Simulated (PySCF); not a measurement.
## Structure from NMR data

The spectra below were simulated for a compound C8H11FNP.

¹H NMR (400 MHz, computed): δ 10.51 (m, 1H), 7.64 (m, 1H), 1.42 (s, 9H).

¹³C{¹H} NMR (computed): δ 218.4, 191.3, 179.4, 116.2, 41.5, 32.2.

Calculated, not measured (PySCF 2.14): GFN2-xTB structure, PBE0/pcSseg-1 with gauge-including orbitals. One conformer, non-relativistic Hamiltonian, isolated molecule, averaged over atoms made equivalent by symmetry, fast rotation or ring inversion.

Shifts are taken against calculated references (same method and geometry level): TMS for ¹H (σref 31.72) and ¹³C (σref 186.93).

Deduce the structure.

## Answers


1. 6 carbon signals for 8 carbons: some carbons are equivalent by symmetry or fast rotation.
2. Carbon types of the structure: 3 × C, 2 × CH, 3 × CH3, which accounts for all hydrogens.
3. δC 218.4: aromatic carbon bearing fluorine; the electronegative substituent deshields the carbon that carries it.
4. δC 191.3: aromatic CH next to a ring nitrogen; the adjacent pyridine-type nitrogen withdraws density from it.
5. δC 179.4: substituted aromatic carbon next to a ring nitrogen.
6. δC 116.2: aromatic CH.
7. δC 41.5: quaternary sp3 carbon on an aromatic ring; aliphatic region, no heteroatom directly attached.
8. δH 10.51: hydrogen on an aromatic CH next to a ring nitrogen; ring current plus the neighbouring ring nitrogen.
9. δH 7.64: hydrogen on an aromatic CH; ring-current deshielding.

Structure: SMILES CC(C)(C)c1cc(F)pcn1.

The data come from this structure; uniqueness wasn't tested.

Splittings by ¹⁹F and ³¹P in the carbon and heteronuclear signals aren't shown, as no couplings were computed. Shifts are as computed. Against solution values, carbons near 30 ppm lie about +3 ppm off and those near 130 ppm about +5 ppm. Of 1211 compounds with measured shifts, 218 miss one by over three times the rms of a fit or turn the order of signals round; such compounds aren't used in these exercises. Multiplicities follow the n + 1 count of equivalent neighbours, as no J values were calculated; m marks all less simple cases, F and P coupling included.

Time and hardware: the PBE0/pcSseg-1 NMR shielding run behind this (22 atoms in its input) needed 3.9 min on one thread (processor not recorded).
